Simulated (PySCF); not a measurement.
## Finite-field polarisability of Kr²⁺ (krypton, charge +2)

[Ar] 3d10 4s2 4p4, high-spin 3P determinant. Calculation: PySCF 2.14, in aug-cc-pVTZ-DK; scalar relativity by spin-free X2C-1e. Frozen: [Ar] 3d10. Energy changes in a uniform field (μhartree):

```
axis  F (au)        HF       MP2      CCSD   CCSD(T)
   x  0.0052  -100.470   -99.973   -99.715   -99.724
   x  0.0104  -401.909  -399.923  -398.891  -398.929
   y  0.0052   -99.426   -99.844   -99.696   -99.794
   y  0.0104  -397.767  -399.440  -398.845  -399.240
```

By symmetry the remaining axis equals x.

Task: Derive α along x at CCSD(T) from the two fields.

Result: With ΔE = −αF²/2 − γF⁴/24, α = −(16 ΔE(F) − ΔE(2F))/(6F²) = 7.376 bohr³.

Task: And the mean polarisability at each level?

Result: The components xx, yy, zz at CCSD(T) are 7.376, 7.381, 7.376, the third axis being equal by symmetry to one of the two computed. Means: HF 7.405, MP2 7.391, CCSD 7.375, CCSD(T) 7.378 bohr³.
